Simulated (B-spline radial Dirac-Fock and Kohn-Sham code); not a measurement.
# Magnetic form factor of the 5f shell of Cm¹³⁺

System: the Cm¹³⁺ ion, [Xe] 4f14 5d10 5f1 6s2 6p2.

Level of theory: Dirac-Fock orbitals of the configuration average with a finite nucleus; a B-spline atomic structure program. ⟨j_K⟩ is the integral of the 5f radial density with the spherical Bessel function j_K(4πsr), s = sin θ/λ.

```tsv
s (Å⁻¹)	⟨j0⟩	⟨j2⟩	⟨j4⟩	⟨j6⟩
0	1.0000	0.0000	0.0000	0.0000
0.04	0.9882	0.0047	0.0000	0.0000
0.05	0.9816	0.0073	0.0000	0.0000
0.07	0.9642	0.0142	0.0001	0.0000
0.08	0.9535	0.0184	0.0001	0.0000
0.1	0.9282	0.0283	0.0003	0.0000
0.13	0.8814	0.0463	0.0009	0.0000
0.16	0.8254	0.0672	0.0019	0.0000
0.2	0.7398	0.0981	0.0043	0.0001
0.25	0.6217	0.1377	0.0096	0.0004
0.31	0.4759	0.1808	0.0197	0.0013
0.39	0.2965	0.2210	0.0394	0.0040
0.49	0.1247	0.2346	0.0698	0.0113
0.61	0.0089	0.2037	0.1034	0.0262
0.76	-0.0297	0.1304	0.1241	0.0497
0.95	-0.0046	0.0468	0.1115	0.0732
1.19	0.0311	-0.0014	0.0661	0.0776
1.48	0.0365	-0.0033	0.0201	0.0556
```

Radial moments of the shell: ⟨r²⟩ = 1.008, ⟨r⁴⟩ = 1.552, ⟨r⁶⟩ = 3.370 in powers of bohr.

Values without a named source are computed, but for edge energies of neutral atoms, which are taken from tables.
